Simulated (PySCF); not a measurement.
Members of one family of related compounds. Level of theory: PySCF 2.14.0, density-fitted response routines, TDDFT wB97X-D/def2-SVPD, vertical, gas phase, core orbitals frozen in the response. Geometries: PBE0-D3(BJ)/def2-SVP; one conformer of each isolated species. Triplets are in the Tamm–Dancoff approximation. 'Strongest' means the level of largest summed f among the lowest 10 singlets; it needn't be the same kind of state in each.

Question: Rank by computed energy of the strongest computed level, highest first.
A. `C=CC[B@H-]1OC=CC=[O+]1`
B. `[SiH3]N([SiH3])[B@H-]1OC=CC=[O+]1`
C. `COC[B@@H-]1OC=CC=[O+]1`
D. `CS[B@H-]1OC=CC=[O+]1`

Answer: C (7.64 eV), A (6.51 eV), D (5.52 eV), B (4.48 eV).

```tsv
SMILES	strongest (eV)	f (S1)	T1 (eV)	f (strongest)	gap (eV)	S1 mainly
COC[B@@H-]1OC=CC=[O+]1	7.64	0.042	2.67	0.10	8.19	H→L (99%)
C=CC[B@H-]1OC=CC=[O+]1	6.51	0.017	2.57	0.22	7.58	H→L (96%)
CS[B@H-]1OC=CC=[O+]1	5.52	0.030	2.76	0.09	6.95	H→L (99%)
[SiH3]N([SiH3])[B@H-]1OC=CC=[O+]1	4.48	0.058	3.01	0.08	8.16	H→L (91%)
```

H and L stand for HOMO and LUMO.

- `COC[B@@H-]1OC=CC=[O+]1`: Löwdin shares by element: HOMO carbon 33% or more, oxygen 26% or more (atoms not listed hold the other 41%); LUMO carbon 52% or more, oxygen 30% or more (atoms not listed hold the other 19%).
- `C=CC[B@H-]1OC=CC=[O+]1`: Löwdin shares by element: HOMO carbon 53% or more, boron 10% (atoms not listed hold the other 37%); LUMO carbon 52% or more, oxygen 30% (atoms not listed hold the other 19%).
- `CS[B@H-]1OC=CC=[O+]1`: Löwdin shares by element: HOMO sulfur 70%, carbon 11% or more, boron 7%; LUMO carbon 51% or more, oxygen 30% (atoms not listed hold the other 19%).
- `[SiH3]N([SiH3])[B@H-]1OC=CC=[O+]1`: Löwdin shares by element: HOMO nitrogen 50%, silicon 20%, hydrogen 6% or more (atoms not listed hold the other 25%); LUMO carbon 51% or more, oxygen 29% (atoms not listed hold the other 20%).

Timing: 4 timed runs behind this (TDDFT wB97X-D/def2-SVPD; inputs of 15 to 19 atoms) needed 7 to 14 min of wall time each, on one thread of Intel Xeon at 2.5 GHz. The hosts were shared with other jobs.
